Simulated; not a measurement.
Species: Np LXXIX. Configuration: [Ne] 3s2 3p3. All-electron calculation, Dirac Kohn-Sham, relativistic LDA (MacDonald-Vosko exchange, VWN5 correlation), spin-unpolarised, spherical densities, finite nucleus; open shells fill j = l - 1/2 first; Fermi nuclear charge, rms radius 5.7436 fm. Program: a radial shooting solver on a logarithmic mesh with Libxc functionals.

Spin-orbit splittings of the eigenvalues, e(l+1/2) - e(l-1/2), with zeta = 2 splitting/(2l+1) and mean radii in bohr:

shell  occ.  splitting (eV)  zeta (eV)  <r> j=l-1/2  <r> j=l+1/2
2p        6            4059       2706      0.04470      0.05470
3p        3               ?          ?       0.1265       0.1415

Estimate the 3p splitting.

Answer. 1105 eV (zeta = 736.9 eV).

Time and hardware: the calculation behind this needed 0.05 s of wall time on one thread (processor not recorded).
